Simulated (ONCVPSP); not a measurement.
**Varying the ONCV potential for Fr**

Base potential:

* Element: francium
* Generator: ONCVPSP 4.0.1
* Type: optimised norm-conserving Vanderbilt (ONCV)
* Functional: LDA (Perdew-Wang 92)
* Relativity: scalar-relativistic
* Frozen core: [Xe] 4f14 5d10
* Valence charge: 9
* Reference configuration: 6s2 6p6 7s0.5 (charge +0.5)
* Partial waves: 6s+7s: rc 2.65 bohr, ncon 3, nbas 6, qcut 3.9 1/bohr, 2 projectors; 6p: rc 2.25 bohr, ncon 3, nbas 8, qcut 3.4 1/bohr, 1 projector; d scattering state at 0.02 Ha: rc 2.90 bohr, ncon 4, nbas 8, qcut 3.4 1/bohr, 2 projectors, debl 2.7 Ha
* Local potential: polynomial inside 1.80 bohr (lpopt 5, dvloc0 0 Ha)
* Core correction: polynomial model core, fcfact 0.15

In the d channel the program set the typed energies aside and used 0.050, 2.750 Ha.

Cutoffs, loose and tight: the cutoffs (Ha) at which the residual kinetic energy of the hardest occupied pseudo-wave falls to 1 and 0.1 mHa per electron. They do not see the model core or the augmentation charge, which bear on the density cutoff. Test errors are all-electron minus pseudo excitation energies from the reference, over the configurations 6s2 6p6 7s1; 6s2 6p6 7s0; 6s2 6p6 7s0 7p1; 6s2 6p6 6d0.5 7s0.5. A dash means not determined; rows that change the core or the reference have their own tests.

| change | outcome | cutoff, loose | cutoff, tight | bound ghosts | GHOST(+) flags above zero | largest test error (meV) |
| --- | --- | --- | --- | --- | --- | --- |
| base | generated, projector energies reset by the program | 7.2 Ha | 43 Ha | none | s, d | +22 |
| d: rc 4.02 | generated, projector energies reset by the program | 7.2 Ha | 43 Ha | none | s | +22 |
| d: nbas 7 | generated, projector energies reset by the program | 7.2 Ha | 43 Ha | none | s, d | +22 |
| functional BLYP | generated, projector energies reset by the program | 7.3 Ha | 43 Ha | none | s, d | +21 |
| local potential polynomial inside 1.90 bohr (lpopt 5, dvloc0 0 Ha) | generated, projector energies reset by the program | 7.2 Ha | 43 Ha | none | s | +18 |
| p: rc 3.16 | generated, projector energies reset by the program | 5.4 Ha | 6.9 Ha | none | s, d | +43 |
| s: qcut 4.6; p: qcut 4; d: qcut 4 | generated, projector energies reset by the program | 6.9 Ha | 21 Ha | none | s, d | +18 |
| d: qcut 2.7 | generated, projector energies reset by the program | 7.2 Ha | 43 Ha | none | s, d | +22 |

Cost: 8 timed runs behind this took 5.6 to 5.9 s of wall time each (median 5.7 s), on one thread (processor not recorded).
